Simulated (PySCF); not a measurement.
# Steps of a relaxation of Ac(OH)3

Ac(OH)3 (singlet). PySCF 2.14.0, RKS PBE0, Ac Stuttgart RSC 1997 with ECP60, O def2-SVP, H def2-SVP; non-relativistic Hamiltonian with scalar-relativistic core potentials where named; density fitting; no spin-orbit coupling. Origin of the start: template. Columns: position (Å) and force (eV/Å). Energies are counted from the last step; some of the 12 steps are shown. Forces carry noise of the integration grid, about 0.01 to 0.03 eV/Å.

Run from Python with OMP_NUM_THREADS=4. Where DIIS fails, smearing, a level shift and second-order steps follow.
It took 66 s on 4 threads of Arm Neoverse V1 (shared host), from the converged density of the start.

```xyz
7
step 0  E = 0.258 eV
Ac    0.0000    0.0000   -0.0038    -0.01    0.00   -0.46
O     2.2968    0.0000   -0.0038    -0.61    0.00    0.49
H     3.1968    0.0000    0.3462    -0.27    0.00   -0.33
O    -1.1484    1.9891   -0.0038     0.31   -0.53    0.49
H    -1.5984    2.7685    0.3462     0.13   -0.23   -0.33
O    -1.1484   -1.9891   -0.0038     0.31    0.53    0.49
H    -1.5984   -2.7685    0.3462     0.13    0.23   -0.33
```

```xyz
7
step 4  E = 0.009 eV
Ac    0.0000    0.0000   -0.3856     0.00    0.00   -0.13
O     2.1801    0.0000    0.0759     0.04    0.00    0.05
H     3.0842    0.0000    0.3938    -0.01    0.00   -0.01
O    -1.0900    1.8880    0.0759    -0.02    0.04    0.05
H    -1.5421    2.6710    0.3938     0.00    0.00   -0.01
O    -1.0900   -1.8880    0.0759    -0.02   -0.04    0.05
H    -1.5421   -2.6710    0.3938     0.00    0.00   -0.01
```

```xyz
7
step 7  E = 0.004 eV
Ac    0.0000    0.0000   -0.4724    -0.01    0.00    0.06
O     2.1603    0.0000    0.0818    -0.04    0.00   -0.04
H     3.0581    0.0000    0.4168    -0.02    0.00    0.02
O    -1.0801    1.8709    0.0818     0.02   -0.03   -0.04
H    -1.5291    2.6484    0.4168     0.01   -0.02    0.02
O    -1.0801   -1.8708    0.0818     0.02    0.03   -0.04
H    -1.5291   -2.6484    0.4168     0.01    0.02    0.02
```

Task: Where does the relaxation end?

Result: It converges at step 11 in C3v:
```xyz
7
step 11  E = 0
Ac    0.0000    0.0000   -0.5513
O     2.1397    0.0000    0.0596
H     3.0076    0.0000    0.4653
O    -1.0698    1.8530    0.0596
H    -1.5038    2.6047    0.4653
O    -1.0698   -1.8530    0.0596
H    -1.5038   -2.6047    0.4653
```

Task: How did the contacts change?

Result: 
```json
{"contact": "Ac1–O2 (OH)", "start (Å)": "2.297", "end (Å)": "2.225"}
{"contact": "Ac1–O4 (OH)", "start (Å)": "2.297", "end (Å)": "2.225"}
{"contact": "Ac1–O6 (OH)", "start (Å)": "2.297", "end (Å)": "2.225"}
```
